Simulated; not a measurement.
The multiplicity was assumed; other spin states weren't computed. def2 core potentials replace the inner electrons of W.

Computed with PBE-D3(BJ)/def2-SVP. No frequencies were computed at this level.

Input:
```yaml
crystal:
  periodic: [false, false, false]
  atoms:
    - { symbol: W, position_ang: [-0.0003, 0.0065, -0.5666] }
    - { symbol: C, position_ang: [2.0033, 0.0028, -0.5493] }
    - { symbol: O, position_ang: [3.14, -0.007, -0.5778] }
    - { symbol: C, position_ang: [-2.0042, 0.0011, -0.5477] }
    - { symbol: O, position_ang: [-3.1415, -0.0073, -0.5789] }
    - { symbol: C, position_ang: [0.0024, 2.0096, -0.6015] }
    - { symbol: O, position_ang: [0.0121, 3.1442, -0.6993] }
    - { symbol: C, position_ang: [0.0014, -1.9962, -0.5906] }
    - { symbol: O, position_ang: [-0.0004, -3.1319, -0.6699] }
    - { symbol: C, position_ang: [0.0036, -0.0021, -2.5306] }
    - { symbol: O, position_ang: [0.0073, -0.0077, -3.6722] }
    - { symbol: C, position_ang: [-0.0044, -0.0027, 2.306] }
    - { symbol: H, position_ang: [-0.0058, 0.9036, 1.6846] }
    - { symbol: H, position_ang: [-0.015, -0.936, 1.7271] }
    - { symbol: H, position_ang: [0.8862, 0.0069, 2.9262] }
    - { symbol: H, position_ang: [-0.8846, 0.0161, 2.9407] }
basis:
  gaussian: { orbitals: def2-svp }
hamiltonian:
  xc: pbe
  dispersion: d3bj
relax:
  max_steps: 150
```

Output:

```
Functional definition: PBE
2202 factors; their error is unknown
mean field evaluation 1: about -18308.5007 eV, gradient 7.7e1 eV
mean field evaluation 2: about -18295.3399 eV, gradient 1.1e2 eV
mean field evaluation 4: about -18320.5292 eV, gradient 2.0e1 eV
mean field evaluation 8: about -18321.4341 eV, gradient 1.8e-1 eV
mean field evaluation 16: about -18321.3553 eV, gradient 3.2e-3 eV
mean field -18321.35528916 eV, -673.2973882160 hartree, gradient 6.5e-5 eV, S^2 0.000000; 0 other end points of the search recorded, 0 dependent functions left out
reference -18321.35535744 eV, -673.2973907251 hartree; 47, 47 occupied and 159, 159 virtual orbitals, 2202 factors
relax step   1: F+E_penalty+E_count = -18321.92467631 eV  Δ(F+E_penalty+E_count) = +0.000e0 eV  max|allowed force component| = 2.912e0 eV/Å  Δτ_max = 0.0000 Å  (37 SCF iters, accepted)
these checks for a lower state are left out or cut short: starts, cluster_reference, orbital_swaps, neighbouring_geometries, increment
2202 factors; their error is unknown
mean field -18321.72980751 eV, -673.3111515116 hartree, gradient 1.6e-5 eV, S^2 0.000000; 0 other end points of the search recorded, 0 dependent functions left out
reference -18321.72987438 eV, -673.3111539690 hartree; 47, 47 occupied and 159, 159 virtual orbitals, 2202 factors
relax step   2: F+E_penalty+E_count = -18322.28991908 eV  Δ(F+E_penalty+E_count) = -3.652e-1 eV  max|allowed force component| = 6.468e-1 eV/Å  Δτ_max = 0.1031 Å  (43 SCF iters, accepted)
these checks for a lower state are left out or cut short: starts, cluster_reference, orbital_swaps, neighbouring_geometries, increment
2202 factors; their error is unknown
mean field evaluation 32: about -18321.7944 eV, gradient 1.8e1 eV
mean field -18321.75019413 eV, -673.3119007058 hartree, gradient 1.3e-5 eV, S^2 0.000000; 0 other end points of the search recorded, 0 dependent functions left out
reference -18321.75026108 eV, -673.3119031665 hartree; 47, 47 occupied and 159, 159 virtual orbitals, 2202 factors
relax step   3: F+E_penalty+E_count = -18322.30569260 eV  Δ(F+E_penalty+E_count) = -1.577e-2 eV  max|allowed force component| = 1.453e-1 eV/Å  Δτ_max = 0.0603 Å  (38 SCF iters, accepted)
these checks for a lower state are left out or cut short: starts, cluster_reference, orbital_swaps, neighbouring_geometries, increment
2202 factors; their error is unknown
mean field -18321.75014985 eV, -673.3118990787 hartree, gradient 1.5e-5 eV, S^2 0.000000; 0 other end points of the search recorded, 0 dependent functions left out
reference -18321.75021687 eV, -673.3119015417 hartree; 47, 47 occupied and 159, 159 virtual orbitals, 2202 factors
relax step   4: F+E_penalty+E_count = -18322.30876152 eV  Δ(F+E_penalty+E_count) = -3.069e-3 eV  max|allowed force component| = 4.283e-2 eV/Å  Δτ_max = 0.0347 Å  (37 SCF iters, accepted)
these checks for a lower state are left out or cut short: starts, cluster_reference, orbital_swaps, neighbouring_geometries, increment
2202 factors; their error is unknown
mean field -18321.75043087 eV, -673.3119094061 hartree, gradient 1.6e-5 eV, S^2 0.000000; 0 other end points of the search recorded, 0 dependent functions left out
reference -18321.75049790 eV, -673.3119118692 hartree; 47, 47 occupied and 159, 159 virtual orbitals, 2202 factors
relax step   5: F+E_penalty+E_count = -18322.30897537 eV  Δ(F+E_penalty+E_count) = -2.139e-4 eV  max|allowed force component| = 2.193e-2 eV/Å  Δτ_max = 0.0095 Å  (37 SCF iters, accepted)
these checks for a lower state are left out or cut short: starts, cluster_reference, orbital_swaps, neighbouring_geometries, increment
2202 factors; their error is unknown
mean field -18321.75061404 eV, -673.3119161374 hartree, gradient 1.6e-5 eV, S^2 0.000000; 0 other end points of the search recorded, 0 dependent functions left out
reference -18321.75068106 eV, -673.3119186002 hartree; 47, 47 occupied and 159, 159 virtual orbitals, 2202 factors
relax step   6: F+E_penalty+E_count = -18322.30913610 eV  Δ(F+E_penalty+E_count) = -1.607e-4 eV  max|allowed force component| = 2.053e-2 eV/Å  Δτ_max = 0.0082 Å  (37 SCF iters, accepted)
these checks for a lower state are left out or cut short: starts, cluster_reference, orbital_swaps, neighbouring_geometries, increment
2202 factors; their error is unknown
mean field evaluation 64: about -18321.7506 eV, gradient 3.8e-4 eV
mean field -18321.75064970 eV, -673.3119174477 hartree, gradient 1.6e-5 eV, S^2 0.000000; 0 other end points of the search recorded, 0 dependent functions left out
reference -18321.75071669 eV, -673.3119199098 hartree; 47, 47 occupied and 159, 159 virtual orbitals, 2202 factors
relax step   7: F+E_penalty+E_count = -18322.30932536 eV  Δ(F+E_penalty+E_count) = -1.893e-4 eV  max|allowed force component| = 4.533e-2 eV/Å  Δτ_max = 0.0163 Å  (37 SCF iters, accepted)
these checks for a lower state are left out or cut short: starts, cluster_reference, orbital_swaps, neighbouring_geometries, increment
2202 factors; their error is unknown
mean field -18321.75084804 eV, -673.3119247369 hartree, gradient 1.6e-5 eV, S^2 0.000000; 0 other end points of the search recorded, 0 dependent functions left out
reference -18321.75091501 eV, -673.3119271979 hartree; 47, 47 occupied and 159, 159 virtual orbitals, 2202 factors
relax step   8: F+E_penalty+E_count = -18322.30948482 eV  Δ(F+E_penalty+E_count) = -1.595e-4 eV  max|allowed force component| = 3.752e-2 eV/Å  Δτ_max = 0.0180 Å  (37 SCF iters, accepted)
these checks for a lower state are left out or cut short: starts, cluster_reference, orbital_swaps, neighbouring_geometries, increment
2202 factors; their error is unknown
mean field -18321.75112671 eV, -673.3119349775 hartree, gradient 1.3e-5 eV, S^2 0.000000; 0 other end points of the search recorded, 0 dependent functions left out
reference -18321.75119356 eV, -673.3119374343 hartree; 47, 47 occupied and 159, 159 virtual orbitals, 2202 factors
relax step   9: F+E_penalty+E_count = -18322.30975402 eV  Δ(F+E_penalty+E_count) = -2.692e-4 eV  max|allowed force component| = 7.202e-2 eV/Å  Δτ_max = 0.0557 Å  (37 SCF iters, accepted)
these checks for a lower state are left out or cut short: starts, cluster_reference, orbital_swaps, neighbouring_geometries, increment
2202 factors; their error is unknown
mean field -18321.75183680 eV, -673.3119610731 hartree, gradient 1.5e-5 eV, S^2 0.000000; 0 other end points of the search recorded, 0 dependent functions left out
reference -18321.75190364 eV, -673.3119635293 hartree; 47, 47 occupied and 159, 159 virtual orbitals, 2202 factors
relax step  10: F+E_penalty+E_count = -18322.31006715 eV  Δ(F+E_penalty+E_count) = -3.131e-4 eV  max|allowed force component| = 5.279e-2 eV/Å  Δτ_max = 0.0147 Å  (37 SCF iters, accepted)
these checks for a lower state are left out or cut short: starts, cluster_reference, orbital_swaps, neighbouring_geometries, increment
2202 factors; their error is unknown
mean field -18321.75259552 eV, -673.3119889555 hartree, gradient 2.6e-5 eV, S^2 0.000000; 0 other end points of the search recorded, 0 dependent functions left out
reference -18321.75266224 eV, -673.3119914071 hartree; 47, 47 occupied and 159, 159 virtual orbitals, 2202 factors
relax step  11: F+E_penalty+E_count = -18322.31043374 eV  Δ(F+E_penalty+E_count) = -3.666e-4 eV  max|allowed force component| = 8.614e-2 eV/Å  Δτ_max = 0.0723 Å  (36 SCF iters, accepted)
these checks for a lower state are left out or cut short: starts, cluster_reference, orbital_swaps, neighbouring_geometries, increment
2202 factors; their error is unknown
mean field evaluation 96: about -18321.8319 eV, gradient 3.4e-2 eV
mean field -18321.75265820 eV, -673.3119912587 hartree, gradient 2.0e-5 eV, S^2 0.000000; 0 other end points of the search recorded, 0 dependent functions left out
reference -18321.75272498 eV, -673.3119937128 hartree; 47, 47 occupied and 159, 159 virtual orbitals, 2202 factors
relax step  12: F+E_penalty+E_count = -18322.31040164 eV  Δ(F+E_penalty+E_count) = +3.210e-5 eV  max|allowed force component| = 5.413e-2 eV/Å  Δτ_max = 0.0355 Å  (37 SCF iters, rejected (line search))
these checks for a lower state are left out or cut short: starts, cluster_reference, orbital_swaps, neighbouring_geometries, increment
2202 factors; their error is unknown
mean field -18321.75307494 eV, -673.3120065739 hartree, gradient 1.6e-5 eV, S^2 0.000000; 0 other end points of the search recorded, 0 dependent functions left out
reference -18321.75314169 eV, -673.3120090269 hartree; 47, 47 occupied and 159, 159 virtual orbitals, 2202 factors
relax step  13: F+E_penalty+E_count = -18322.31077983 eV  Δ(F+E_penalty+E_count) = -3.461e-4 eV  max|allowed force component| = 1.681e-2 eV/Å  Δτ_max = 0.0173 Å  (38 SCF iters, accepted)
these checks for a lower state are left out or cut short: starts, cluster_reference, orbital_swaps, neighbouring_geometries, increment
2202 factors; their error is unknown
mean field -18321.75299613 eV, -673.3120036775 hartree, gradient 1.5e-5 eV, S^2 0.000000; 0 other end points of the search recorded, 0 dependent functions left out
reference -18321.75306289 eV, -673.3120061310 hartree; 47, 47 occupied and 159, 159 virtual orbitals, 2202 factors
relax step  14: F+E_penalty+E_count = -18322.31080187 eV  Δ(F+E_penalty+E_count) = -2.204e-5 eV  max|allowed force component| = 9.515e-3 eV/Å  Δτ_max = 0.0078 Å  (38 SCF iters, accepted)
2202 factors; their error is unknown
mean field evaluation 128: about -18321.8348 eV, gradient 8.0e-2 eV
mean field -18321.75299613 eV, -673.3120036775 hartree, gradient 1.5e-5 eV, S^2 0.000000; 1 other end points of the search recorded, 0 dependent functions left out
reference -18321.75306289 eV, -673.3120061310 hartree; 47, 47 occupied and 159, 159 virtual orbitals, 2202 factors
Total energy: -18322.31086863 eV, -673.3325051138 hartree
Atom 0 at     0.002007     0.020648    -0.536243 Å, force    -0.006263     0.001174    -0.002801 eV/Å
Atom 1 at     2.068509     0.018076    -0.512708 Å, force     0.001410     0.000384     0.002295 eV/Å
Atom 2 at     3.229099     0.014588    -0.514235 Å, force    -0.000946    -0.000014    -0.001238 eV/Å
Atom 3 at    -2.064579     0.014400    -0.512574 Å, force    -0.000905    -0.000370     0.002349 eV/Å
Atom 4 at    -3.225162     0.009030    -0.513959 Å, force     0.000944     0.000278    -0.001192 eV/Å
Atom 5 at    -0.000451     2.085237    -0.630116 Å, force     0.002857     0.001559    -0.002842 eV/Å
Atom 6 at    -0.001377     3.240082    -0.749906 Å, force    -0.001168    -0.001270     0.001462 eV/Å
Atom 7 at     0.004323    -2.045697    -0.597418 Å, force     0.003341    -0.003451    -0.002323 eV/Å
Atom 8 at     0.005995    -3.202802    -0.692587 Å, force    -0.001141     0.002152     0.001107 eV/Å
Atom 9 at     0.002186     0.009730    -2.505885 Å, force     0.001616    -0.000072     0.006555 eV/Å
Atom 10 at     0.002408     0.009987    -3.673142 Å, force    -0.000491    -0.000044    -0.003026 eV/Å
Atom 11 at    -0.005108    -0.049936     2.281984 Å, force     0.004283     0.009515     0.004390 eV/Å
Atom 12 at     0.024545     0.808130     1.553459 Å, force    -0.000449    -0.003018     0.000136 eV/Å
Atom 13 at    -0.037988    -1.056215     1.821309 Å, force    -0.001070    -0.004684    -0.002501 eV/Å
Atom 14 at     0.911041     0.031814     2.892361 Å, force    -0.004248    -0.001712    -0.001084 eV/Å
Atom 15 at    -0.915350     0.092828     2.889859 Å, force     0.002230    -0.000427    -0.001286 eV/Å
Dipole moment:    -0.001397    -0.008965     0.736075 e Å
```

Cost: about 4 core-minutes (a rough figure).
